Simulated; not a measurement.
One change: `N=C(O)[SiH2][SeH]` becomes `N=C[SiH2][SeH]`.

PBE0-D4/def2-TZVP geometries, multiplicity 1. Each molecule was computed in one conformer, which needn't be the lowest.

Scalar relativity is left out up to krypton.

| property | `N=C(O)[SiH2][SeH]` |
| --- | --- |
| HOMO energy (PBE/def2-TZVPP) / eV | -5.95 |
| size of the dipole moment (B3LYP/def2-TZVPP) / D | 2.07 |
| LUMO energy (PBE/def2-TZVPP) / eV | -1.70 |
| LUMO energy (B3LYP/def2-TZVPP) / eV | -0.97 |
| HOMO energy (B3LYP/def2-TZVPP) / eV | -6.87 |
| HOMO energy (PBE0/def2-TZVPP) / eV | -7.10 |

(1) What does the change do to each property? (An estimate is asked.)

## Answers

(1) The calculation gave: 
```csv
property,`N=C[SiH2][SeH]`,shift
HOMO energy (PBE/def2-TZVPP) / eV,-5.90,0.05
size of the dipole moment (B3LYP/def2-TZVPP) / D,1.54,-0.53
LUMO energy (PBE/def2-TZVPP) / eV,-2.31,-0.61
LUMO energy (B3LYP/def2-TZVPP) / eV,-1.49,-0.52
HOMO energy (B3LYP/def2-TZVPP) / eV,-6.87,0.00
HOMO energy (PBE0/def2-TZVPP) / eV,-7.10,0.00
```

Dipoles are sizes alone; their direction can turn.

B3LYP here is the variant with VWN-RPA as its local correlation; programs differ in this.

Spin–orbit coupling is left out; it splits and shifts lone-pair levels of the heavy atoms by tenths of an eV.

Positive LUMOs are unbound, so they and the gaps depend on the basis.

Wall-clock times of runs on species here (9 to 10 atoms): PBE0-D4/def2-TZVPP single point (2 runs), 2.6 to 4.3 s each; PBE0-D4/def2-TZVP relaxation (2 runs), 36 to 83 s each. They ran on 4 threads of Arm Neoverse V1. The hosts were shared, so the times are rough. The program was a development build.
